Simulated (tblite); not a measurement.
Species: C2H9ClO2Si3.
Z-matrix (Å and degrees, GFN2-xTB geometry), rows numbered from 1:
```
Si
O   1  1.6137
C   2  1.4069  1  128.95
C   3  1.5365  2  109.63  1  -165.59
Si  4  1.9045  3  107.54  2  -156.42
O   5  1.6498  4   98.20  3    24.56
Si  6  1.6291  5  120.28  4    -7.12
Cl  7  1.9920  3  112.60  2   -98.72
H   1  1.4539  2   98.85  3  -179.29
H   1  1.4671  2  111.23  3    61.16
H   1  1.4676  2  111.50  3   -59.35
H   3  1.1025  2  108.12  1   -47.72
H   4  1.0896  3  110.69  2    77.31
H   4  1.0926  3  107.22  2   -38.40
H   5  1.4552  4  114.94  3   135.71
H   5  1.4586  4  114.29  3   -87.52
H   7  1.4515  3  115.67  2    33.10
```

Method: GFN2-xTB as coded in tblite; computed harmonic values from a numerical Hessian at the method's own geometry, unscaled. Errors from tens to a few hundred cm⁻¹ against measured bands are possible. Modes of hydrogen on silicon can be 10 to 20 % off. One conformer, not necessarily the lowest.

Harmonic wavenumbers (cm⁻¹): 39.1, 53.7, 90.1, 111.7, 131.5, 169.9, 202.2, 265.8, 328.9, 351.7, 399.2, 476.2, 539.8, 582.8, 598.5, 602.8, 620.3, 643.2, 657.4, 674.5, 737.0, 744.2, 764.6, 776.3, 801.4, 803.5, 839.3, 871.5, 934.4, 1037.3, 1072.8, 1137.5, 1218.4, 1254.0, 1308.4, 1478.5, 2204.4, 2237.2, 2299.8, 2330.4, 2343.5, 2354.9, 2819.5, 2963.7, 2992.9.

A = 1262, B = 804.6, C = 525.9 MHz; mass 183.960 u (most abundant isotopes); point group C1, symmetry number 1.

Question: Zero-point energy?

Answer: Half the sum of the wavenumbers: 22932 cm⁻¹ = 274.33 kJ/mol.

Question: Give the ideal-gas entropy at 350 K and 1 bar in the rigid-rotor, harmonic-oscillator model (classical rotation).

Answer: Translation 177.22, rotation 130.77, vibration 175.57: S = 483.6 J/(mol K).

Question: And Cp and H(350 K) − H(0)?

Answer: Cp = 207.77 J/(mol K), of which vibrations give 174.51 (their classical limit is 45 R = 374.2); H(350 K) − H(0) = 43.27 kJ/mol without the zero-point energy, 31.63 from vibrations.

Question: How do the functions run with temperature in this model?

Answer: 
```json
{"T (K)": "50", "S (J/(mol K))": "261.9", "Cp (J/(mol K))": "61.8", "H − H(0) (kJ/mol)": "2.27", "G − H(0) (kJ/mol)": "-10.83", "ln q(vib)": "0.79"}
{"T (K)": "100", "S (J/(mol K))": "312.8", "Cp (J/(mol K))": "87.0", "H − H(0) (kJ/mol)": "6.01", "G − H(0) (kJ/mol)": "-25.27", "ln q(vib)": "2.36"}
{"T (K)": "298.15", "S (J/(mol K))": "452.0", "Cp (J/(mol K))": "186.0", "H − H(0) (kJ/mol)": "33.05", "G − H(0) (kJ/mol)": "-101.72", "ln q(vib)": "8.63"}
{"T (K)": "373.15", "S (J/(mol K))": "497.2", "Cp (J/(mol K))": "216.5", "H − H(0) (kJ/mol)": "48.18", "G − H(0) (kJ/mol)": "-137.33", "ln q(vib)": "10.97"}
{"T (K)": "500", "S (J/(mol K))": "566.3", "Cp (J/(mol K))": "255.4", "H − H(0) (kJ/mol)": "78.25", "G − H(0) (kJ/mol)": "-204.88", "ln q(vib)": "14.81"}
{"T (K)": "750", "S (J/(mol K))": "680.0", "Cp (J/(mol K))": "304.6", "H − H(0) (kJ/mol)": "148.79", "G − H(0) (kJ/mol)": "-361.20", "ln q(vib)": "21.83"}
{"T (K)": "1000", "S (J/(mol K))": "772.1", "Cp (J/(mol K))": "334.8", "H − H(0) (kJ/mol)": "229.00", "G − H(0) (kJ/mol)": "-543.08", "ln q(vib)": "28.07"}
```

q(vib) and H(0) count from the zero-point level.

Question: What must be added to the electronic energy to get the Gibbs energy at 350 K and 1 bar?

Answer: ZPE + [H(350 K) − H(0)] − T·S = 274.33 + 43.27 − 169.25 = 148.35 kJ/mol.

Hindered rotation and anharmonicity are outside this model. Other conformers, if any are populated, would add a mixing term that is left out. The structure is chiral; the term R ln 2 for an equal mix with its mirror image is left out.

Run time: the GFN2-xTB harmonic vibrations run behind this (17 atoms in its input) needed 0.98 s (wall time) on one thread of Arm Neoverse V1. The host was shared with other jobs, which can slow a run.
